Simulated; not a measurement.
**Nudged elastic band run: H8OW**

The input (input.yaml):

```yaml
crystal:
  periodic: [false, false, false]
  atoms:
    - { symbol: W, position_ang: [0.137589, -0.047355, 0.339955] }
    - { symbol: H, position_ang: [1.681098, -0.406239, 1.028067] }
    - { symbol: H, position_ang: [0.728433, -1.54345, -0.169685] }
    - { symbol: H, position_ang: [1.356638, -0.038903, -0.807214] }
    - { symbol: H, position_ang: [0.000628, 1.29058, -0.744599] }
    - { symbol: H, position_ang: [-1.061403, -1.285904, 0.290356] }
    - { symbol: H, position_ang: [-0.26791, -0.53658, -1.223055] }
    - { symbol: O, position_ang: [0.302437, 1.737087, 1.891535] }
    - { symbol: H, position_ang: [0.328436, 2.545444, 1.341863] }
    - { symbol: H, position_ang: [1.200555, 1.66152, 2.271177] }
basis:
  gaussian: { orbitals: def2-mTZVP }
hamiltonian:
  xc: revpbe
  dispersion: d4
neb:
  order_check: false
  images: 5
  f_tol: 0.03
  max_iterations: 60
  final_atoms:
    - { symbol: W, position_ang: [-0.24657913, -0.24864187, 0.22970533] }
    - { symbol: H, position_ang: [2.84421791, 1.13934621, 1.1927409] }
    - { symbol: H, position_ang: [0.30120126, 1.10546395, -0.59296564] }
    - { symbol: H, position_ang: [0.89596665, -1.36921775, 0.86676132] }
    - { symbol: H, position_ang: [1.18051597, -0.41585317, -0.68426047] }
    - { symbol: H, position_ang: [-0.54916875, -0.17237608, -1.44410325] }
    - { symbol: H, position_ang: [-1.70450596, -1.00936437, -0.28009235] }
    - { symbol: O, position_ang: [-0.66558751, 1.04416888, 1.53974056] }
    - { symbol: H, position_ang: [-0.48737312, 1.99934817, 1.46807284] }
    - { symbol: H, position_ang: [2.83781367, 1.30332605, 1.92280077] }
  initial_path:
    images:
      - { positions_ang: [[0.137589, -0.047355, 0.339955], [1.681098, -0.406239, 1.028067], [0.728433, -1.54345, -0.169685], [1.356638, -0.038903, -0.807214], [0.000628, 1.29058, -0.744599], [-1.061403, -1.285904, 0.290356], [-0.26791, -0.53658, -1.223055], [0.302437, 1.737087, 1.891535], [0.328436, 2.545444, 1.341863], [1.200555, 1.66152, 2.271177]] }
      - { positions_ang: [[0.10311233, -0.01317583, 0.20357596], [0.93201204, 0.12902449, 1.20134285], [0.89863992, -1.25912781, 0.18881355], [1.28965232, 0.40046427, -0.71115616], [-0.3898266, 1.12733616, -0.84445762], [-1.07005633, -1.2468806, 0.32046276], [-0.00094845, -0.65628471, -1.28631667], [0.82178348, 1.45764177, 1.5663453], [0.86000269, 1.8812154, 1.51550253], [0.9621296, 1.55598686, 2.06428749]] }
      - { positions_ang: [[0.06863565, 0.02100334, 0.06719693], [0.18292608, 0.66428799, 1.3746187], [1.06884683, -0.97480563, 0.5473121], [1.22266663, 0.83983154, -0.61509832], [-0.78028119, 0.96409231, -0.94431624], [-1.07870966, -1.20785719, 0.35056952], [0.2660131, -0.77598941, -1.34957834], [1.34112996, 1.17819653, 1.24115561], [1.39156939, 1.21698679, 1.68914206], [0.7237042, 1.45045372, 1.85739798]] }
      - { positions_ang: [[0.03415898, 0.05518251, -0.06918211], [-0.56615988, 1.19955148, 1.54789456], [1.23905375, -0.69048344, 0.90581065], [1.15568095, 1.27919882, -0.51904049], [-1.17073579, 0.80084847, -1.04417486], [-1.08736299, -1.16883379, 0.38067628], [0.53297465, -0.89569412, -1.41284001], [1.86047643, 0.8987513, 0.91596591], [1.92313608, 0.55275819, 1.86278159], [0.4852788, 1.34492059, 1.65050848]] }
      - { positions_ang: [[-0.05942039, -0.04609228, 0.03044704], [0.57063272, 1.17948306, 1.42951], [0.92643625, -0.09183431, 0.40621855], [1.06910952, 0.39639329, -0.05710655], [-0.3869852, 0.39528125, -0.9242034], [-0.90796491, -0.83668122, -0.22758357], [-0.21285222, -0.9335842, -1.03525745], [1.01845512, 0.94722383, 1.12389079], [1.11963302, 1.03495485, 1.73121201], [1.26945709, 1.33105574, 1.74127257]] }
      - { positions_ang: [[-0.15299976, -0.14736708, 0.13007618], [1.70742532, 1.15941463, 1.31112545], [0.61381876, 0.50681482, -0.09337354], [0.98253808, -0.48641223, 0.40482739], [0.39676539, -0.01028596, -0.80423194], [-0.72856683, -0.50452865, -0.83584341], [-0.95867909, -0.97147429, -0.6576749], [0.1764338, 0.99569635, 1.33181568], [0.31612995, 1.51715151, 1.59964242], [2.05363538, 1.3171909, 1.83203667]] }
      - { positions_ang: [[-0.24657913, -0.24864187, 0.22970533], [2.84421791, 1.13934621, 1.1927409], [0.30120126, 1.10546395, -0.59296564], [0.89596665, -1.36921775, 0.86676132], [1.18051597, -0.41585317, -0.68426047], [-0.54916875, -0.17237608, -1.44410325], [-1.70450596, -1.00936437, -0.28009235], [-0.66558751, 1.04416888, 1.53974056], [-0.48737312, 1.99934817, 1.46807284], [2.83781367, 1.30332605, 1.92280077]] }
```

Command:

```bash
$ dft run input.yaml --threads 1 --pin off --max-ram 2048MiB --backend cpu --events-out ev --progress --plain --runs-dir out
```

Output, in part (warnings, iteration lines):

```
NEB end point (image 0): max|allowed force component| = 2.622e-2 eV/Å (the criterion of neb.relax_end_points is 1.000e-2)
NEB end point (image 6): max|allowed force component| = 2.108e-2 eV/Å (the criterion of neb.relax_end_points is 1.000e-2)
NEB iter   1: max|band force component| = 3.061e2 eV/Å  barrier→ = 82.6919 eV  barrier← = 83.3804 eV  Δτ_max = 0.1983 Å  (769 SCF iters)
NEB iter   2: max|band force component| = 7.676e1 eV/Å  barrier→ = 34.4444 eV  barrier← = 35.1329 eV  Δτ_max = 0.2000 Å  (270 SCF iters)
NEB iter   3: max|band force component| = 4.543e1 eV/Å  barrier→ = 25.4899 eV  barrier← = 26.1784 eV  Δτ_max = 0.2000 Å  (236 SCF iters)
NEB iter   4: max|band force component| = 1.435e1 eV/Å  barrier→ = 16.5197 eV  barrier← = 17.2082 eV  Δτ_max = 0.2000 Å  (245 SCF iters)
NEB iter   5: max|band force component| = 7.190e0 eV/Å  barrier→ = 11.9087 eV  barrier← = 12.5972 eV  Δτ_max = 0.2000 Å  (215 SCF iters)
NEB iter   6: max|band force component| = 3.746e0 eV/Å  barrier→ = 9.1281 eV  barrier← = 9.8166 eV  Δτ_max = 0.1966 Å  (191 SCF iters)
NEB iter   7: max|band force component| = 3.547e0 eV/Å  barrier→ = 7.6042 eV  barrier← = 8.2927 eV  Δτ_max = 0.1001 Å  (185 SCF iters)
NEB iter   8: max|band force component| = 3.645e0 eV/Å  barrier→ = 6.7462 eV  barrier← = 7.4346 eV  Δτ_max = 0.0504 Å  (177 SCF iters)
NEB iter   9: max|band force component| = 3.488e0 eV/Å  barrier→ = 6.3276 eV  barrier← = 7.0161 eV  Δτ_max = 0.0504 Å  (157 SCF iters)
NEB iter  10: max|band force component| = 3.606e0 eV/Å  barrier→ = 5.9785 eV  barrier← = 6.6670 eV  Δτ_max = 0.1016 Å  (160 SCF iters)
NEB iter  11: max|band force component| = 3.756e0 eV/Å  barrier→ = 5.3118 eV  barrier← = 6.0003 eV  Δτ_max = 0.1009 Å  (178 SCF iters)
NEB iter  12: max|band force component| = 3.741e0 eV/Å  barrier→ = 4.8631 eV  barrier← = 5.5516 eV  Δτ_max = 0.2000 Å  (173 SCF iters)
NEB iter  13: max|band force component| = 3.629e0 eV/Å  barrier→ = 3.3224 eV  barrier← = 4.0109 eV  Δτ_max = 0.1899 Å  (178 SCF iters)
NEB iter  14: max|band force component| = 4.313e0 eV/Å  barrier→ = 2.8022 eV  barrier← = 3.4906 eV  Δτ_max = 0.1001 Å  (169 SCF iters)
NEB iter  15: max|band force component| = 2.204e0 eV/Å  barrier→ = 2.3093 eV  barrier← = 2.9978 eV  Δτ_max = 0.1017 Å  (175 SCF iters)
NEB iter  16: max|band force component| = 1.153e0 eV/Å  barrier→ = 2.1009 eV  barrier← = 2.7894 eV  Δτ_max = 0.2000 Å  (157 SCF iters)
NEB iter  17: max|band force component| = 1.297e0 eV/Å  barrier→ = 1.6640 eV  barrier← = 2.3525 eV  Δτ_max = 0.2000 Å  (177 SCF iters)
NEB iter  18: max|band force component| = 1.492e0 eV/Å  barrier→ = 1.8980 eV  barrier← = 2.5865 eV  Δτ_max = 0.2000 Å  (178 SCF iters)
NEB iter  19: max|band force component| = 1.855e0 eV/Å  barrier→ = 2.0891 eV  barrier← = 2.7776 eV  Δτ_max = 0.1025 Å  (174 SCF iters)
NEB iter  20: max|band force component| = 2.179e0 eV/Å  barrier→ = 2.2099 eV  barrier← = 2.8983 eV  Δτ_max = 0.1031 Å  (162 SCF iters)
NEB iter  21: max|band force component| = 2.171e0 eV/Å  barrier→ = 2.2775 eV  barrier← = 2.9660 eV  Δτ_max = 0.1023 Å  (169 SCF iters)
NEB iter  22: max|band force component| = 2.175e0 eV/Å  barrier→ = 2.3269 eV  barrier← = 3.0154 eV  Δτ_max = 0.2000 Å  (164 SCF iters)
NEB iter  23: max|band force component| = 2.383e0 eV/Å  barrier→ = 2.3899 eV  barrier← = 3.0784 eV  Δτ_max = 0.2000 Å  (173 SCF iters)
NEB iter  24: max|band force component| = 2.574e0 eV/Å  barrier→ = 2.6532 eV  barrier← = 3.3416 eV  Δτ_max = 0.2000 Å  (177 SCF iters)
NEB iter  25: max|band force component| = 2.712e0 eV/Å  barrier→ = 3.1807 eV  barrier← = 3.8691 eV  Δτ_max = 0.2000 Å  (173 SCF iters)
NEB iter  26: max|band force component| = 2.738e0 eV/Å  barrier→ = 3.9851 eV  barrier← = 4.6736 eV  Δτ_max = 0.2000 Å  (175 SCF iters)
NEB iter  27: max|band force component| = 2.939e0 eV/Å  barrier→ = 4.7049 eV  barrier← = 5.3934 eV  Δτ_max = 0.0995 Å  (173 SCF iters)
NEB iter  28: max|band force component| = 3.101e0 eV/Å  barrier→ = 4.7941 eV  barrier← = 5.4825 eV  Δτ_max = 0.1019 Å  (164 SCF iters)
NEB iter  29: max|band force component| = 3.196e0 eV/Å  barrier→ = 4.9111 eV  barrier← = 5.5996 eV  Δτ_max = 0.2000 Å  (160 SCF iters)
NEB iter  30: max|band force component| = 3.386e0 eV/Å  barrier→ = 5.2539 eV  barrier← = 5.9424 eV  Δτ_max = 0.2000 Å  (175 SCF iters)
NEB iter  31: max|band force component| = 3.662e0 eV/Å  barrier→ = 5.9590 eV  barrier← = 6.6475 eV  Δτ_max = 0.2000 Å  (176 SCF iters)
NEB iter  32: max|band force component| = 3.905e0 eV/Å  barrier→ = 6.9533 eV  barrier← = 7.6418 eV  Δτ_max = 0.2000 Å  (169 SCF iters)
NEB iter  33: max|band force component| = 4.371e0 eV/Å  barrier→ = 8.0689 eV  barrier← = 8.7574 eV  Δτ_max = 0.2000 Å  (182 SCF iters)
NEB iter  34: max|band force component| = 6.538e0 eV/Å  barrier→ = 8.3212 eV  barrier← = 9.0097 eV  Δτ_max = 0.2000 Å  (187 SCF iters)
NEB iter  35: max|band force component| = 7.183e0 eV/Å  barrier→ = 7.3001 eV  barrier← = 7.9886 eV  Δτ_max = 0.2000 Å  (181 SCF iters)
NEB iter  36: max|band force component| = 1.211e1 eV/Å  barrier→ = 7.9053 eV  barrier← = 8.5938 eV  Δτ_max = 0.1017 Å  (180 SCF iters)
NEB iter  37: max|band force component| = 1.166e1 eV/Å  barrier→ = 7.8959 eV  barrier← = 8.5844 eV  Δτ_max = 0.1997 Å  (168 SCF iters)
NEB iter  38: max|band force component| = 5.762e0 eV/Å  barrier→ = 6.6030 eV  barrier← = 7.2915 eV  Δτ_max = 0.2000 Å  (180 SCF iters)
NEB iter  39: max|band force component| = 4.344e0 eV/Å  barrier→ = 5.9101 eV  barrier← = 6.5986 eV  Δτ_max = 0.2000 Å  (173 SCF iters)
NEB iter  40: max|band force component| = 4.358e0 eV/Å  barrier→ = 4.9503 eV  barrier← = 5.6387 eV  Δτ_max = 0.2000 Å  (170 SCF iters)
NEB iter  41: max|band force component| = 4.175e0 eV/Å  barrier→ = 3.8862 eV  barrier← = 4.5746 eV  Δτ_max = 0.2000 Å  (171 SCF iters)
NEB iter  42: max|band force component| = 4.284e0 eV/Å  barrier→ = 3.1797 eV  barrier← = 3.8682 eV  Δτ_max = 0.2000 Å  (176 SCF iters)
NEB iter  43: max|band force component| = 4.621e0 eV/Å  barrier→ = 3.0884 eV  barrier← = 3.7769 eV  Δτ_max = 0.2000 Å  (175 SCF iters)
NEB iter  44: max|band force component| = 4.344e0 eV/Å  barrier→ = 2.7342 eV  barrier← = 3.4227 eV  Δτ_max = 0.2000 Å  (172 SCF iters)
NEB iter  45: max|band force component| = 4.653e0 eV/Å  barrier→ = 2.2641 eV  barrier← = 2.9526 eV  Δτ_max = 0.2000 Å  (165 SCF iters)
NEB iter  46: max|band force component| = 3.585e0 eV/Å  barrier→ = 2.6393 eV  barrier← = 3.3278 eV  Δτ_max = 0.2000 Å  (183 SCF iters)
NEB iter  47: max|band force component| = 4.377e0 eV/Å  barrier→ = 3.4501 eV  barrier← = 4.1386 eV  Δτ_max = 0.2000 Å  (175 SCF iters)
NEB iter  48: max|band force component| = 5.423e0 eV/Å  barrier→ = 4.4574 eV  barrier← = 5.1459 eV  Δτ_max = 0.2000 Å  (180 SCF iters)
NEB iter  49: max|band force component| = 5.863e0 eV/Å  barrier→ = 5.0969 eV  barrier← = 5.7854 eV  Δτ_max = 0.2000 Å  (179 SCF iters)
NEB iter  50: max|band force component| = 5.714e0 eV/Å  barrier→ = 5.4107 eV  barrier← = 6.0991 eV  Δτ_max = 0.2000 Å  (176 SCF iters)
NEB iter  51: max|band force component| = 5.585e0 eV/Å  barrier→ = 5.4848 eV  barrier← = 6.1733 eV  Δτ_max = 0.2000 Å  (183 SCF iters)
NEB iter  52: max|band force component| = 5.581e0 eV/Å  barrier→ = 5.6319 eV  barrier← = 6.3204 eV  Δτ_max = 0.2000 Å  (176 SCF iters)
NEB iter  53: max|band force component| = 5.325e0 eV/Å  barrier→ = 5.9226 eV  barrier← = 6.6111 eV  Δτ_max = 0.2000 Å  (172 SCF iters)
NEB iter  54: max|band force component| = 5.137e0 eV/Å  barrier→ = 6.2670 eV  barrier← = 6.9555 eV  Δτ_max = 0.2000 Å  (171 SCF iters)
NEB iter  55: max|band force component| = 4.378e0 eV/Å  barrier→ = 6.5737 eV  barrier← = 7.2622 eV  Δτ_max = 0.2000 Å  (170 SCF iters)
NEB iter  56: max|band force component| = 3.929e0 eV/Å  barrier→ = 5.7790 eV  barrier← = 6.4675 eV  Δτ_max = 0.2000 Å  (170 SCF iters)
NEB iter  57: max|band force component| = 2.142e0 eV/Å  barrier→ = 4.7612 eV  barrier← = 5.4497 eV  Δτ_max = 0.2000 Å  (164 SCF iters)
NEB iter  58: max|band force component| = 1.806e0 eV/Å  barrier→ = 4.1093 eV  barrier← = 4.7978 eV  Δτ_max = 0.1978 Å  (172 SCF iters)
NEB iter  59: max|band force component| = 2.300e0 eV/Å  barrier→ = 3.4337 eV  barrier← = 4.1222 eV  Δτ_max = 0.1995 Å  (181 SCF iters)
NEB iter  60: max|band force component| = 2.179e0 eV/Å  barrier→ = 3.4020 eV  barrier← = 4.0905 eV  Δτ_max = 0.2000 Å  (175 SCF iters)
Error: NEB band did not converge after 60 iterations: max|band force component| = 2.18e0 eV/Å (threshold 3.0e-2); raise `neb.max_iterations` in a new run, which can start from the last band evaluated (`neb.initial_path`, with `crystal.atoms` and `neb.final_atoms` set to its first and last images), …
```

It did not converge within its limit. The band didn't meet its force threshold, so its energies are provisional: the largest band force was still 2.18 eV/Å, and over the last iterations the top moved between 3.40 and 4.11 eV. Neighbouring images lie up to 6.4 Å apart, so the band is torn or far too coarse. Inner images lie below an end point, which means an intermediate or an end that isn't the lowest structure nearby. The orbitals stay closed-shell, which can raise the energy where a bond breaks towards radicals; this wasn't checked here.

Final band (atoms are numbered from 1 in the order of the input):

```csv
image,path coordinate (Å),energy (kJ/mol),W1–H2 (Å),O8–H10 (Å),H2–H10 (Å)
0,0.00,0.0,1.73,0.98,2.46
1,5.72,64.7,1.72,0.98,3.08
2,11.43,328.2,1.80,1.05,4.16
3,17.62,-93.3,2.56,6.09,5.78
4,23.81,310.8,2.71,2.31,1.85
5,30.21,-93.3,6.41,4.93,0.75
6,36.64,-66.4,3.52,3.53,0.75
```

Time of the run: 15 min on 1 thread of Arm Neoverse V2, on a shared host, peak memory 0.16 GiB.
